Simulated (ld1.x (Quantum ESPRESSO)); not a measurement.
I TM: all-electron and pseudo phase curves

```
Element                 : iodine (I)
Generator               : ld1.x (Quantum ESPRESSO) 7.5
Type                    : norm-conserving Troullier–Martins (Kleinman–Bylander form)
Functional              : LDA (PZ)
Relativity              : scalar-relativistic
Frozen core             : [Ar] 3d10 4s2
Valence charge          : 23
Reference configuration : 4p6 4d10 5s2 5p5
Partial waves           : 5s (bound): rc 1.35 bohr; 4d (bound): rc 1.30 bohr; 4p (bound): rc 1.15 bohr
Local potential         : the p channel
Core correction         : Bessel-smoothed model core, default radius (core density twice the valence density)
```

Occupied shells without a wave of their own: 5p. They enter only through the test configuration that unscreens the potential, and ld1.x also counts them in the model core charge.

The phase is arctan(r·u′/u) with u = r·R(r), unwrapped; energies in Ry, scanned from -11 to 5 Ry. A pole is an energy at which the radial function vanishes at the test radius. The pseudo phase is shifted by a multiple of π to meet the all-electron one at the reference energy, and phase errors are pseudo minus all-electron; the curves can meet again beyond the range given. Levels narrower than the energy grid can be missing from the lists of poles.

| channel | radius (bohr) | reference energy (Ry) | poles, all-electron | poles, pseudo | unbroken range about the reference energy with phases within 0.05 rad | phase error 1 Ry above the reference energy (rad) |
| --- | --- | --- | --- | --- | --- | --- |
| s | 1.51 | -1.30 | none | -5.73 | above -4.4 | +0.011 |
| p | 1.51 | -9.36 | -8.85 | -8.85 | below -0.6 | -0.001 |
| d | 1.51 | -3.70 | -2.58 | -2.58 | below 4.3 | -0.001 |

Note: ghost state, extra bound levels that the all-electron valence spectrum of the same l lacks: s at -80.4 eV. A true bound ghost makes a file unfit for plane-wave use. The potential misses its own reference levels by up to 0.5 eV. ld1.x takes every shell without a wave as core, so the model core holds the 5p electrons as well and exchange and correlation see them twice. This cancels in the reference configuration, but the file is broken for other ones, and its errors say nothing about a proper core correction.

Phases in the d channel:

```json
{"E (Ry)": "-11.00", "all-electron": "1.343", "pseudo": "1.343"}
{"E (Ry)": "-10.52", "all-electron": "1.335", "pseudo": "1.335"}
{"E (Ry)": "-10.04", "all-electron": "1.326", "pseudo": "1.326"}
{"E (Ry)": "-9.56", "all-electron": "1.316", "pseudo": "1.316"}
{"E (Ry)": "-9.08", "all-electron": "1.305", "pseudo": "1.304"}
{"E (Ry)": "-8.60", "all-electron": "1.291", "pseudo": "1.291"}
{"E (Ry)": "-8.12", "all-electron": "1.275", "pseudo": "1.274"}
{"E (Ry)": "-7.64", "all-electron": "1.255", "pseudo": "1.254"}
{"E (Ry)": "-7.16", "all-electron": "1.229", "pseudo": "1.228"}
{"E (Ry)": "-6.68", "all-electron": "1.194", "pseudo": "1.193"}
{"E (Ry)": "-6.20", "all-electron": "1.144", "pseudo": "1.143"}
{"E (Ry)": "-5.72", "all-electron": "1.065", "pseudo": "1.063"}
{"E (Ry)": "-5.24", "all-electron": "0.918", "pseudo": "0.916"}
{"E (Ry)": "-4.76", "all-electron": "0.573", "pseudo": "0.569"}
{"E (Ry)": "-4.28", "all-electron": "-0.315", "pseudo": "-0.318"}
{"E (Ry)": "-3.80", "all-electron": "-1.100", "pseudo": "-1.100"}
{"E (Ry)": "-3.32", "all-electron": "-1.393", "pseudo": "-1.393"}
{"E (Ry)": "-2.84", "all-electron": "-1.525", "pseudo": "-1.526"}
{"E (Ry)": "-2.36", "all-electron": "-1.602", "pseudo": "-1.603"}
{"E (Ry)": "-1.88", "all-electron": "-1.653", "pseudo": "-1.655"}
{"E (Ry)": "-1.40", "all-electron": "-1.693", "pseudo": "-1.694"}
{"E (Ry)": "-0.92", "all-electron": "-1.725", "pseudo": "-1.728"}
{"E (Ry)": "-0.44", "all-electron": "-1.755", "pseudo": "-1.758"}
{"E (Ry)": "0.04", "all-electron": "-1.782", "pseudo": "-1.786"}
{"E (Ry)": "0.52", "all-electron": "-1.810", "pseudo": "-1.815"}
{"E (Ry)": "1.00", "all-electron": "-1.839", "pseudo": "-1.845"}
{"E (Ry)": "1.48", "all-electron": "-1.870", "pseudo": "-1.877"}
{"E (Ry)": "1.96", "all-electron": "-1.904", "pseudo": "-1.914"}
{"E (Ry)": "2.44", "all-electron": "-1.944", "pseudo": "-1.958"}
{"E (Ry)": "2.92", "all-electron": "-1.992", "pseudo": "-2.010"}
{"E (Ry)": "3.40", "all-electron": "-2.051", "pseudo": "-2.076"}
{"E (Ry)": "3.88", "all-electron": "-2.126", "pseudo": "-2.162"}
{"E (Ry)": "4.36", "all-electron": "-2.225", "pseudo": "-2.279"}
{"E (Ry)": "4.84", "all-electron": "-2.360", "pseudo": "-2.441"}
```

The calculation behind this took 1.8 s (wall time) on one thread (processor not recorded).
